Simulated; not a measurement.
A set of 12 reactions (substitution), with CCSD(T)/CBS values in kJ/mol:

| reaction | ΔE |
| --- | --- |
| `C=CC1C[SiH2]1` + HI → `C=CI` + `C1C[SiH2]1` | 21.3 |
| `C=C1[SiH2]C1C` + `O[SiH2][SiH2]O` → `CO[SiH2][SiH2]O` + `C=C1C[SiH2]1` | 54.5 |
| `N#C[CH2][GeH2][F]` + H–F → `N#CCF` + `[F][GeH3]` | 114.7 |
| `C=C(S)CC` + HI → `C=C(S)I` + `CC` | 20.9 |
| `C=C1[SiH2]C1C` + HBr → `C=C1[SiH2]C1Br` + CH₄ | 6.4 |
| `C=C1[SiH2]C1C` + `[SH][Cd][Cl]` → `C[S][Cd][Cl]` + `C=C1C[SiH2]1` | 26.2 |
| `[SiH3][GaH][CH]=S` + `O[SiH2]O` → `O[SiH2]OC=S` + `[SiH3][GaH2]` | 56.2 |
| `BC[O][GaH2]` + `FCS` → `BCSCF` + `[OH][GaH2]` | -64.0 |
| `C[SiH2][SiH2]F` + `O=C(O)c1ccc(Cl)cc1` → `COC(=O)c1ccc(Cl)cc1` + `F[SiH2][SiH3]` | 81.1 |
| `BC(C)[SiH3]` + H–F → `CC(F)[SiH3]` + BH₃ | 120.9 |
| `BC[O][GaH2]` + HI → `BCI` + `[OH][GaH2]` | -93.4 |
| `[SiH3]O[CH2][SnH3]` + HI → `[SiH3]OCI` + `[SnH4]` | 1.8 |

Gas-phase electronic energies from the program, PBE0-D4/def2-TZVP geometries. CCSD(T)/CBS is the MP2 limit (def2-TZVPP, def2-QZVPP) plus CCSD(T) − MP2 in def2-TZVPP, frozen cores. This one scheme is used for every species. DFT in def2-TZVPP. B3LYP here is the variant with VWN-RPA as its local correlation; programs differ in this. Elements past krypton have def2 core potentials. For Br, Cd, Ga, Ge, I, Sn outer-core shells are correlated without core-valence functions, which leaves a few kJ/mol of doubt a bond. Scalar relativity is left out up to krypton. Each species was taken in one conformer, which may not be the lowest. Close contacts that the SMILES don't draw, and that count in the energies: S···Ga 2.59 Å in `[SiH3][GaH][CH]=S`; I···B 2.50 Å in `BCI`.

Question: Give the mean, mean absolute and largest difference (level minus CCSD(T)/CBS, kJ/mol) for: PBE-D4, r2SCAN-D4, B3LYP-D4, ωB97M-V, r2SCAN, PBE0, B3LYP, HF/def2-TZVPP, CCSD/def2-TZVPP, HF/def2-QZVPP, MP2/def2-QZVPP, SCS-MP2/def2-QZVPP, MP2/CBS(def2), CCSD/CBS(def2). (Estimate.)

Answer: Computed: 
```tsv
level	mean	mean absolute	largest
PBE-D4	-3.4	6.5	-20.8
r2SCAN-D4	-2.9	6.6	-18.0
B3LYP-D4	-4.3	9.8	-25.2
ωB97M-V	-1.4	6.6	-17.4
r2SCAN	-3.5	6.8	-18.2
PBE0	-2.6	6.1	-21.2
B3LYP	-7.1	11.7	-28.5
HF/def2-TZVPP	-6.3	16.6	-41.7
CCSD/def2-TZVPP	0.4	6.1	13.3
HF/def2-QZVPP	-6.6	16.6	-41.2
MP2/def2-QZVPP	0.3	5.3	11.6
SCS-MP2/def2-QZVPP	-2.6	2.6	-6.5
MP2/CBS(def2)	0.4	6.9	-14.4
CCSD/CBS(def2)	0.3	2.2	6.1
```

The largest T1 diagnostic in the set is 0.018, for `[SiH3][GaH][CH]=S` (customary mark 0.02).

CCSD(T)/CBS is a level of theory with its own doubt, and the functionals carry their triple-zeta basis error, so these figures describe this set and don't rank the functionals.

Wall-clock times of runs on species here (2 to 18 atoms): PBE-D4/def2-TZVPP single point (39 runs), 0.2 to 7 s each on 2 to 4 threads, plus one NVIDIA H100 GPU for 2 of the runs; B3LYP-D4/def2-TZVPP single point (39 runs), 0.25 to 9.5 s each on 2 to 4 threads, plus one NVIDIA H100 GPU for 2 of the runs; MP2/def2-QZVPP single point (30 runs), 4.7 to 36 s each on 2 to 4 threads, plus one NVIDIA H100 GPU for 2 of the runs; PBE0-D4/def2-TZVP vibrational analysis (36 runs), 1.2 s to 3.7 min each on 2 to 4 threads, plus one NVIDIA H100 GPU for one of the runs. They ran on various AMD EPYC, Arm Neoverse and Intel Xeon processors (where recorded). Some hosts and some GPUs were shared, so the times are rough. The program was a development build.
